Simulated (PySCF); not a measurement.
C5H6O2, SMILES CC(=O)[C@H]1C=CO1. Atoms are numbered in the order given.

```xyz
13

C     -1.4683    -1.1581     0.3049
C     -0.9405     0.2230     0.5582
O     -1.3897     0.9781     1.3846
C      0.2592     0.6699    -0.2602
C      1.5984     0.2341     0.2897
C      1.7146    -0.4861    -0.8364
O      0.5223    -0.1522    -1.4277
H     -0.6502    -1.8935     0.3365
H     -2.2322    -1.4001     1.0537
H     -1.8984    -1.2096    -0.7071
H      0.1549     1.7296    -0.5397
H      2.1675     0.4322     1.1924
H      2.4176    -1.1626    -1.3275
```

Coordinates come from a PBE0-D3(BJ)/def2-SVP optimisation. The structure was generated by enumeration; whether it is a known compound was not checked. Other conformers were not sampled.

Computed with TDA-PBE/def2-SVPD run with PySCF.

Vertical excitations. The molecule is in vacuum.

Computed lowest excited states:
| state | energy (eV) | λ (nm) | f | main pairs |
|---|---|---|---|---|
| S1 | 3.98 | 312 | 0.021 | HOMO→LUMO 92 % |
| S2 | 4.19 | 296 | 0.000 | HOMO−1→LUMO 93 % |
| S3 | 5.17 | 240 | 0.028 | HOMO−1→LUMO+1 62 %, HOMO→LUMO+1 36 % |
| S4 | 5.92 | 209 | 0.002 | HOMO→LUMO+2 96 % |
| S5 | 6.12 | 202 | 0.022 | HOMO−1→LUMO+2 91 % |
| S6 | 6.43 | 193 | 0.045 | HOMO→LUMO+3 58 %, HOMO→LUMO+1 15 %, HOMO−1→LUMO+1 10 % |
| S7 | 6.54 | 190 | 0.032 | HOMO→LUMO+3 37 %, HOMO−1→LUMO+3 19 %, HOMO→LUMO+1 12 %, HOMO−1→LUMO+1 8 % |
| S8 | 6.60 | 188 | 0.005 | HOMO→LUMO+4 97 % |
| S9 | 6.72 | 185 | 0.019 | HOMO−1→LUMO+3 64 %, HOMO→LUMO+5 16 % |
| S10 | 6.79 | 183 | 0.011 | HOMO−1→LUMO+4 73 % |
| T1 | 3.52 | 352 | 0 | HOMO→LUMO 85 % |
| T2 | 3.75 | 330 | 0 | HOMO−1→LUMO 81 % |
| T3 | 4.24 | 293 | 0 | HOMO→LUMO+1 69 %, HOMO−1→LUMO+1 17 % |
| T4 | 4.98 | 249 | 0 | HOMO−1→LUMO+1 79 %, HOMO→LUMO+1 20 % |
Triplets are in the Tamm–Dancoff approximation.
